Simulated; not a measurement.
Reactions of H9NSi2Sn, SMILES `N[SiH]([SiH3])[SnH3]`.

Program: an electronic-structure code. Geometries: PBE0-D4/def2-TZVP. ΔE: electronic, gas phase. CCSD(T)/CBS is the MP2 limit (def2-TZVPP, def2-QZVPP) plus CCSD(T) − MP2 in def2-TZVPP, frozen cores. This one scheme is used for every species. DFT in def2-TZVPP. Elements past krypton have def2 core potentials. For Sn outer-core shells are correlated without core-valence functions, which leaves a few kJ/mol of doubt a bond. Each species was taken in one conformer, which may not be the lowest.

| reaction | B2PLYP (eV) | ωB97M-V (eV) | MP2/CBS(def2) (eV) |
| --- | --- | --- | --- |
| `N[SiH]([SiH3])[SnH3]` + `NC(N)O` → `NC(O)N[SiH3]` + `N[SiH2][SnH3]` | -0.49 | -0.51 | -0.50 |
| `N[SiH]([SiH3])[SnH3]` + `OB(O)[SiH3]` → `OB([SiH3])O[SiH3]` + `N[SiH2][SnH3]` | -1.05 | -1.04 | -1.06 |
| `N[SiH]([SiH3])[SnH3]` + `NCF` → `FC[NH][SnH3]` + `N[SiH2][SiH3]` | 0.34 | 0.36 | 0.36 |
| `N[SiH]([SiH3])[SnH3]` + `N=C=C(O)F` → `OC(F)=C=N[SiH3]` + `N[SiH2][SnH3]` | -0.56 | -0.51 | -0.58 |
| `N[SiH]([SiH3])[SnH3]` + `CO[SiH3]` → `CO[SiH2][SnH3]` + `N[SiH2][SiH3]` | 0.06 | 0.06 | 0.11 |
| `N[SiH]([SiH3])[SnH3]` → `[SiH3][SnH3]` + `N[SiH]` | 1.42 | 1.43 | 1.69 |
| `N[SiH]([SiH3])[SnH3]` + `C#CN` → `C#C[NH][SnH3]` + `N[SiH2][SiH3]` | 0.18 | 0.23 | 0.20 |
| `N[SiH]([SiH3])[SnH3]` + `[NH2][Al]([NH2])[F]` → `[NH2][Al]([F])[NH][SiH3]` + `N[SiH2][SnH3]` | -0.60 | -0.61 | -0.61 |
| `N[SiH]([SiH3])[SnH3]` + CH₃NH₂ → `CN[SiH](N)[SiH3]` + `[SnH4]` | -0.38 | -0.40 | -0.30 |
| `N[SiH]([SiH3])[SnH3]` + `O[SiH3]` → `N[SiH]([SiH3])O[SiH3]` + `[SnH4]` | -1.06 | -1.06 | -0.95 |

(1) Give the CCSD(T)/CBS values in the same order. (An estimate is asked.)

Largest T1 diagnostic: 0.015, for `N[SiH]`.

Answers

(1) The calculation gave: -0.44, -1.00, 0.37, -0.47, 0.08, 1.56, 0.22, -0.56, -0.30, -0.97 eV.

Wall-clock times of runs on species here (5 to 15 atoms): PBE0-D4/def2-TZVPP single point (24 runs), 0.6 to 7.5 s each on 2 to 4 threads, plus one NVIDIA H100 GPU for 2 of the runs; PBE0-D4/def2-TZVP vibrational analysis (16 runs), 15 s to 3.2 min each on 2 to 4 threads. They ran on various AMD EPYC, Arm Neoverse and Intel Xeon processors (where recorded). Some hosts and some GPUs were shared, and the program was a development build.
